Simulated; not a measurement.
Reactions of CH8GaNSi (`CN[SiH2][GaH2]`).

Isolated molecules relaxed with PBE0-D4/def2-TZVP; ΔE leaves out vibrations. CCSD(T)/CBS is the MP2 limit (def2-TZVPP, def2-QZVPP) plus CCSD(T) − MP2 in def2-TZVPP, frozen cores. This one scheme is used for every species. Functionals use def2-TZVPP. For Ga, Se outer-core shells are correlated without core-valence functions, which leaves a few kJ/mol of doubt a bond. Scalar relativity is left out up to krypton. Each species was taken in one conformer, which may not be the lowest.

```csv
reaction,PBE0-D4 (kJ/mol),MP2/CBS(def2) (kJ/mol),HF/CBS(def2) (kJ/mol),PBE-D4 (kJ/mol)
`CN[SiH2][GaH2]` + HCl → `[Cl][GaH2]` + `CN[SiH3]`,-112,-126,-150,-106
`CN[SiH2][GaH2]` + CH₃NH₂ → `CN[SiH2]NC` + `[GaH3]`,-43,-58,-67,-37
`CN[SiH2][GaH2]` + `BN` → `B[NH][GaH2]` + `CN[SiH3]`,-18,-41,-46,-14
`CN[SiH2][GaH2]` → `C[NH][GaH2]` + `[SiH2]`,253,246,220,242
`CN[SiH2][GaH2]` + CH₃OH → `CN[SiH2]OC` + `[GaH3]`,-86,-103,-120,-80
`CN[SiH2][GaH2]` + `[CH3][AlH][OH]` → `[CH3][AlH][O][SiH2][GaH2]` + CH₃NH₂,-54,-54,-76,-49
`CN[SiH2][GaH2]` + PH₃ → `P[SiH2][GaH2]` + CH₃NH₂,8,18,28,6
`CN[SiH2][GaH2]` → `C[SiH](N)[GaH2]`,-79,-86,-70,-78
`CN[SiH2][GaH2]` + `C[SeH]` → `C[Se]C` + `N[SiH2][GaH2]`,-36,-45,-32,-37
`CN[SiH2][GaH2]` + HCl → `CN[SiH2]Cl` + `[GaH3]`,-96,-111,-124,-91
```

Task: Give the CCSD(T)/CBS values in the same order. (Best estimate.)

Result: Computed: -119, -51, -34, 231, -97, -57, 17, -82, -40, -101 kJ/mol.

Largest T1 diagnostic: 0.015, for `C[NH][GaH2]`.

Wall times of runs on species here (2 to 15 atoms): PBE-D4/def2-TZVPP single point (22 runs), 0.25 to 4.6 s each on 2 to 4 threads, plus one NVIDIA H100 GPU for 2 of the runs; PBE0-D4/def2-TZVP vibrational analysis (20 runs), 0.9 s to 2.8 min each on 2 to 4 threads, plus one NVIDIA H100 GPU for 2 of the runs. They ran on various AMD EPYC and Arm Neoverse processors (where recorded). Some hosts and some GPUs were shared with other jobs. The program was a development build.
